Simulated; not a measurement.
The tellurium ion Te4+, configuration [Kr] 4d9 5s2 5p1 (not the ground configuration). Calculated with a radial shooting solver on a logarithmic mesh with Libxc functionals: scalar-relativistic Kohn-Sham, RPBE, spin-polarised, spherical densities, point nucleus; open shells are filled with parallel spins first (spin-orbit coupling, left out, can overturn this in heavy ions).

Unscreened Slater integrals over Kohn-Sham orbitals (eV). They are taken over the spin-up orbitals.

integral     value
F0(5p,5p)   11.841
F2(5p,5p)   6.4762
F0(5p,5s)   12.540
G1(5p,5s)   8.4677
F0(5p,4d)   14.594
F2(5p,4d)   4.4276
G1(5p,4d)   1.4254
G3(5p,4d)   1.3461
F0(5p,4p)   14.861
F2(5p,4p)   3.8650
G0(5p,4p)  0.78397
G2(5p,4p)   1.0176
F0(5s,5s)   13.434
F0(5s,4d)   16.236
G2(5s,4d)   2.1278
F0(5s,4p)   16.585
G1(5s,4p)   1.2701
F0(4d,4d)   26.092
F2(4d,4d)   13.259
F4(4d,4d)   8.8122
F0(4d,4p)   27.866
F2(4d,4p)   14.205
G1(4d,4p)   18.070
G3(4d,4p)   11.212
F0(4p,4p)   30.068
F2(4p,4p)   15.816

Derived for the open shells (J is the average intra-shell exchange parameter used in DFT+U). 4d: Racah B = F2/49 - 5 F4/441 = 0.1707 eV, C = 35 F4/441 = 0.6994 eV, C/B = 4.10, F4/F2 = 0.665, J = (F2 + F4)/14 = 1.577 eV. 5p: J = F2/5 = 1.295 eV.

Time and hardware: the run behind this took 0.22 s on one thread of Arm Neoverse V2. The host was shared, so the time is rough.
